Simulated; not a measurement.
The numbers below are computed, except where a source is named.
Species: Am4+. Configuration: [Rn] 5f3 6f2 (not the ground configuration). Code: a radial shooting solver on a logarithmic mesh with Libxc functionals. Model: Dirac Kohn-Sham, PBE, spin-unpolarised, spherical densities, point nucleus; open shells fill j = l - 1/2 first.

Normalised radial functions P(r) = r R(r) (large component), r in bohr:

r,6s1/2,6p1/2,6f7/2
0.001865,0.1122,0.0256,0.0000
0.002188,0.1207,0.0298,0.0000
0.002548,0.1283,0.0345,0.0000
0.00299,0.1356,0.0403,0.0000
0.003508,0.1415,0.0472,0.0000
0.004117,0.1454,0.0554,0.0000
0.004793,0.1465,0.0646,0.0000
0.005624,0.1440,0.0757,0.0000
0.0066,0.1367,0.0887,0.0000
0.007746,0.1235,0.1034,0.0000
0.009017,0.1046,0.1189,0.0000
0.01058,0.0772,0.1365,0.0001
0.01242,0.0416,0.1548,0.0001
0.01457,-0.0016,0.1725,0.0002
0.01696,-0.0485,0.1872,0.0003
0.01991,-0.1007,0.1980,0.0006
0.02336,-0.1510,0.2006,0.0010
0.02742,-0.1923,0.1913,0.0017
0.03192,-0.2152,0.1677,0.0029
0.03745,-0.2131,0.1240,0.0048
0.04395,-0.1764,0.0597,0.0079
0.05158,-0.1020,-0.0225,0.0128
0.06005,-0.0009,-0.1100,0.0196
0.07047,0.1221,-0.1977,0.0299
0.08269,0.2346,-0.2604,0.0442
0.09704,0.3007,-0.2747,0.0632
0.113,0.2892,-0.2264,0.0852
0.1326,0.1823,-0.1061,0.1115
0.1556,-0.0074,0.0666,0.1380
0.1826,-0.2258,0.2459,0.1598
0.2125,-0.3835,0.3638,0.1703
0.2494,-0.4160,0.3737,0.1638
0.2927,-0.2690,0.2374,0.1338
0.3435,0.0260,-0.0193,0.0780
0.3999,0.3444,-0.2982,0.0039
0.4692,0.5766,-0.5165,-0.0875
0.5507,0.5818,-0.5550,-0.1785
0.6462,0.3233,-0.3696,-0.2516
0.7523,-0.0980,-0.0238,-0.2887
0.8828,-0.5773,0.4099,-0.2824
1.036,-0.9341,0.7811,-0.2252
1.216,-1.0721,0.9879,-0.1206
1.415,-0.9978,1.0000,0.0138
1.661,-0.7742,0.8515,0.1766
1.949,-0.5046,0.6154,0.3404
2.287,-0.2752,0.3778,0.4817
2.663,-0.1298,0.2028,0.5748
3.125,-0.0481,0.0880,0.6138
3.667,-0.0141,0.0311,0.5807
4.303,-0.0032,0.0086,0.4782
5.01,-0.0006,0.0019,0.3454
5.879,-0.0001,0.0003,0.2091
6.899,0.0000,0.0000,0.1043
8.096,0.0000,0.0000,0.0414
9.425,0.0000,0.0000,0.0135
11.06,0.0000,0.0000,0.0031

6s1/2: eigenvalue -106.42 eV, 5 radial nodes at r = 0.0145, 0.0601, 0.155, 0.339, 0.728 bohr, <r> = 1.31 bohr, 90 % of the charge inside 1.85 bohr. 6p1/2: eigenvalue -84.644 eV, 4 radial nodes at r = 0.0495, 0.147, 0.340, 0.759 bohr, <r> = 1.43 bohr, 90 % of the charge inside 2.02 bohr. 6f7/2 (empty): eigenvalue -19.871 eV, 2 radial nodes at r = 0.403, 1.40 bohr, <r> = 3.46 bohr, 90 % of the charge inside 4.99 bohr.

Run time: the calculation behind this took 0.24 s of wall time on one thread (processor not recorded).
